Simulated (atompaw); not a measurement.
## LDA (PW92) PAW (atompaw) dataset for nobelium, scalar-relativistic all-electron reference.

atompaw 4.2.0.5 was run on this input:

```
No 102
LDA-PW scalarrelativistic loggrid 2001 logderivrange -7 5 301
7 7 6 5 0 0
7 0 1.5
7 1 0
6 2 0.5
0 0 0
c
c
c
c
c
v
v
c
c
c
c
v
v
c
c
c
v
c
c
2
3.00 2.90 2.35 2.50
n
n
y
1.75
n
custom polynom vanderbiltortho besselshape
bessel
1.90
3.00
2.35
3.00
3.00
3.00
PWSCFOUT
UPFDX 0.0125d0 UPFXMIN -7.d0 UPFZMESH 102.d0
END
```

Command:

```bash
atompaw < No.input > No.log
```

Output (summary file):

```
Completed calculations for No (AE)

 Exchange-correlation type: LDA, Perdew-Wang correlation

 Radial integration grid is logarithmic
 r0 =   6.8484924E-05 h =   6.9854622E-03   n =      2001 rmax =   8.0000000E+01

 Scalar relativistic calculation

 AEatom converged in 116 iterations
   nz     = 102.00
   delta  =       6.774311486790E-15

 All Electron Orbital energies:
  n  l      occupancy      energy
  1  0      2.0000000E+00 -1.1051685E+04
  2  0      2.0000000E+00 -2.1531234E+03
  3  0      2.0000000E+00 -5.6053513E+02
  4  0      2.0000000E+00 -1.5073841E+02
  5  0      2.0000000E+00 -3.4862078E+01
  6  0      2.0000000E+00 -4.7389527E+00
  7  0      1.5000000E+00 -3.3230235E-01
  2  1      6.0000000E+00 -1.7087524E+03
  3  1      6.0000000E+00 -4.4020778E+02
  4  1      6.0000000E+00 -1.1168410E+02
  5  1      6.0000000E+00 -2.2232061E+01
  6  1      6.0000000E+00 -1.9129044E+00
  7  1      0.0000000E+00 -7.6199372E-02
  3  2      1.0000000E+01 -3.5332438E+02
  4  2      1.0000000E+01 -7.8596437E+01
  5  2      1.0000000E+01 -1.0781137E+01
  6  2      5.0000000E-01 -4.3992201E-02
  4  3      1.4000000E+01 -4.5539473E+01
  5  3      1.4000000E+01 -4.4920019E-01

 Total energy
   Total                    :   -73149.63861255010124

 ---
 Completed calculations for No (SC)

 Exchange-correlation type: LDA, Perdew-Wang correlation

 Radial integration grid is logarithmic
 r0 =   6.8484924E-05 h =   6.9854622E-03   n =      2001 rmax =   8.0000000E+01

 Scalar relativistic calculation

 SCatom converged in   4 iterations
   nz     = 102.00
   delta  =       5.213375062501E-14

 Valence Electron Orbital energies:
  n  l      occupancy      energy
   6  0      2.0000000E+00 -4.7389527E+00
   7  0      1.5000000E+00 -3.3230235E-01
   6  1      6.0000000E+00 -1.9129044E+00
   7  1      0.0000000E+00 -7.6199369E-02
   6  2      5.0000000E-01 -4.3992196E-02

 Total energy
   Total                    :   -73149.63861254772928
   Valence                  :    -1162.57344933597074

 PAW parameters:
       lmax =            2
         rc =    3.0006754969627507
        irc =         1531
   rc_shape =    2.9179897383447435
    rc_vloc =    2.3662953656570829
    rc_core =    2.5023013939880969
   Vloc: truncated form - Vps(r)=A.sin(qr)/r for r<rc
   Projector type: polynomial pseudization + Vanderbilt ortho.
   Bessel compensation charge shape zeroed at   2.9180E+00

 Number of basis functions     6
 No.   n  nodes  l      Energy         Cp coeff         Occ
  1    6    5    0   -0.4738953E+01 -0.2440582E+00  0.2000000E+01
  2    7    6    0   -0.3323024E+00  0.6236409E+01  0.1500000E+01
  3    6    4    1   -0.1912904E+01 -0.1273145E+00  0.6000000E+01
  4    7    5    1   -0.7619937E-01  0.7053065E+02  0.0000000E+00
  5    6    3    2   -0.4399220E-01  0.1209838E+03  0.5000000E+00
  6  999    4    2    0.1750000E+01  0.1393878E+02  0.0000000E+00

 Eigenvalues of overlap operator (in the basis of projectors):
    1        2.92311094E-01
    2        8.14553402E-01
    3        1.52458608E+00
    4        1.85148770E+01
    5        5.95970413E+01
    6        4.88939504E+02

 Orbital leakage outside PAW augmentation regions
   orb  is_core?  %out_of_sphere
   1 0    T           0.00
   2 0    T           0.00
   3 0    T           0.00
   4 0    T           0.00
   5 0    T           0.00
   6 0    F           0.07
   7 0    F          66.97
   2 1    T           0.00
   3 1    T           0.00
   4 1    T           0.00
   5 1    T           0.00
   6 1    F           1.82
   7 1    F          95.31
   3 2    T           0.00
   4 2    T          -0.00
   5 2    T           0.00
   6 2    F          65.38
   4 3    T          -0.00
   5 3    T           0.87

 Summary of PAW energies
   Total valence energy     :  -1162.57344787195416
   Smooth energy            :     14.86648236056151
   One center               :  -1177.43993023251574
   Smooth kinetic           :     19.21739233391162
   Vloc energy              :      5.78333446138139
   Smooth exch-corr         :    -12.41230589775277
   One-center xc            :  -1097.35599836852339
```

The run took about 1.8 min on one core of a shared server CPU.
